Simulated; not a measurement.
Reactions of CH6AlN, SMILES `C[NH][AlH2]`.

Gas-phase electronic energies from the program, PBE0-D4/def2-TZVP geometries. CBS: MP2 limit from def2 TZ/QZ plus the TZ coupled-cluster correction, frozen cores. This one scheme is used for every species. DFT in def2-TZVPP. B3LYP here is the variant with VWN-RPA as its local correlation; programs differ in this. For Se outer-core shells are correlated without core-valence functions, which leaves a few kJ/mol of doubt a bond. Scalar relativity is left out up to krypton. One conformer a species, not always the lowest.

```
                                                      reaction  CCSD(T)/CBS(def2) (kJ/mol)
        `C[NH][AlH2]` + `OB(O)CF` → `C[NH][AlH][F]` + `CB(O)O`                        -301
         `C[NH][AlH2]` + `NB(O)F` → `OB(F)[NH][AlH2]` + CH₃NH₂                          -5
`C[NH][AlH2]` + `CB(N)O[SiH3]` → `C[NH][AlH][O][SiH3]` + `CBN`                         -46
        `C[NH][AlH2]` + `C[Se]CC=S` → `C[Se][AlH2]` + `CNCC=S`                           ?
```

**Question.** Fill in the missing values. (An estimate is asked.)

**Answer.** The program gave: `C[NH][AlH2]` + `C[Se]CC=S` → `C[Se][AlH2]` + `CNCC=S`: +12.1 kJ/mol.

Largest T1 diagnostic: 0.014, for `CNCC=S`.

Wall-clock times of runs on species here (7 to 13 atoms): PBE0-D4/def2-TZVPP single point (13 runs), 1.1 to 4.8 s each; PBE0-D4/def2-TZVP vibrational analysis (10 runs), 25 s to 3.3 min each. They ran on 2 to 4 threads of Arm Neoverse V1 or Intel Xeon Platinum 8488C (where recorded). Some hosts were shared, and the program was a development build.
